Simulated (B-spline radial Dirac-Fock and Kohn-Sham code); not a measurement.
Bk: non-radiative channels of the 4p1/2 vacancy

System: neutral berkelium in the configuration [Rn] 5f7 6d2 7s2 (an excited configuration).

Calculated with a radial atomic solver, using one-electron (LDA, Dirac) transition rates at Dirac-Fock energies. Kinetic energies are configuration averages from the vacuum level; the two-hole energies are estimated from single-hole states.

```
transition  kinetic energy (eV)  width (meV)  share (%)
   N2-N3O3                27.69          363        3.0
   N2-N4N6                45.98          617        5.0
   N2-N4N7                57.30         2000       16.2
   N2-N5N6                99.61          874        7.1
   N2-N5N7                117.2          246        2.0
   N2-N3O4                144.8          249        2.0
   N2-N3O5                157.2          358        2.9
   N2-N4O1                164.1          738        6.0
   N2-N5O1                220.8          115        0.9
   N2-N4O2                242.4          610        5.0
   N2-N5O2                298.6          498        4.1
   N2-N4O3                322.1          683        5.6
   N2-N4O4                440.3          365        3.0
   N2-N4O5                452.0          512        4.2
   N2-N6N7                503.0          206        1.7
   N2-N4P1                526.1          148        1.2
   N2-N4O7                579.5          108        0.9
   N2-N6O1                610.9          113        0.9
   N2-N6O2                689.1          420        3.4
   N2-N7O2                703.8          638        5.2
   N2-N6O4                886.9          132        1.1
   N2-N6O5                898.9          128        1.0
   N2-N7O4                901.5          291        2.4
   N2-O2O5               1085.6          110        0.9
```

Coster-Kronig rates are the weakest part of this model and often come out 1.5 to 2.5 times too large. Super-Coster-Kronig decay this fast strains the one-particle picture, and such widths tend to come out too large. The listed channels hold 86 % of the non-radiative rate. Summed by principal shells, of 12.3 eV in all: NNO 56.2 %, NNN 32.5 %, NNP 6.3 %, NOO 3.9 %, NOP 0.7 %, NNQ 0.3 %.
